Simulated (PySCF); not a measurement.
Computed with TPSSh-D3(BJ)/def2-TZVP // r2SCAN-D4/def2-SVP (PySCF 2.14.0). Isolated molecules, 0 K electronic values unless said otherwise. One relaxed conformer stands for a flexible species; it need not be the lowest. 

Reference species: [W(NH2)5(CH3)] (neutral, multiplicity 1).

| Quantity | Value |
|---|---|
| coordination number | 6 |
| mean distance from the central atom to its bonded neighbours | 2.036 Å |
| charge on the central atom (Mulliken) | 1.38 e |
| HOMO–LUMO gap | 3.81 eV |

Changed species: [W(NH2)4(CH3)2] (2 of 6 NH2 replaced by CH3; the reference has 1 of 6 NH2 replaced by CH3).

Question: Give the shifts of the coordination number, mean distance from the central atom to its bonded neighbours, charge on the central atom (Mulliken) and HOMO–LUMO gap.

Answer: the coordination number is nearly the same; the mean distance from the central atom to its bonded neighbours rises by 0.027 Å, to 2.063 Å; the charge on the central atom (Mulliken) falls by 0.06 e, to 1.32 e; the HOMO–LUMO gap falls by 0.04 eV, to 3.77 eV.
